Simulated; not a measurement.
The mean radii <r> (bohr) of the occupied orbitals of an atom or ion are listed with their occupations. All-electron calculation, Dirac Kohn-Sham, exchange-only PBE, spin-unpolarised, spherical densities, point nucleus. Program: a radial shooting solver on a logarithmic mesh with Libxc functionals.

| orbital | occ. | <r> |
|---|---|---|
| 1s1/2 | 2 | 0.01216 |
| 2s1/2 | 2 | 0.05020 |
| 2p1/2 | 2 | 0.04023 |
| 2p3/2 | 4 | 0.05148 |
| 3s1/2 | 2 | 0.1313 |
| 3p1/2 | 2 | 0.1228 |
| 3p3/2 | 4 | 0.1430 |
| 3d3/2 | 4 | 0.1227 |
| 3d5/2 | 6 | 0.1285 |
| 4s1/2 | 2 | 0.2835 |
| 4p1/2 | 2 | 0.2808 |
| 4p3/2 | 4 | 0.3193 |
| 4d3/2 | 4 | 0.3133 |
| 4d5/2 | 6 | 0.3244 |
| 4f5/2 | 6 | 0.3076 |
| 4f7/2 | 8 | 0.3129 |
| 5s1/2 | 2 | 0.5779 |
| 5p1/2 | 2 | 0.5963 |
| 5p3/2 | 4 | 0.6776 |
| 5d3/2 | 4 | 0.7429 |
| 5d5/2 | 6 | 0.7709 |
| 6s1/2 | 2 | 1.280 |
| 6p1/2 | 2 | 1.434 |
| 6p3/2 | 4 | 1.727 |
| 5f5/2 | 6 | 1.148 |
| 7s1/2 | 2 | 4.002 |
| 5f7/2 | 5 | 1.205 |

Name the element and its charge. Open shells, if any, fill j = l - 1/2 first.

Answer. Z = 99, einsteinium, charge 0: Es in [Rn] 5f11 7s2. The 1s radius gives Z: for a bare nucleus <r> = (2 gamma + 1)/(2Z) with gamma = sqrt(1 - (Z/c)^2), 0.01203 bohr for Z = 99, and screening makes it slightly larger (0.01216 here). The occupations add up to 99, and the charge is Z minus that.

The calculation behind this took 0.26 s (wall time) on one thread of Intel Xeon Platinum 8488C. The host was shared with other jobs.
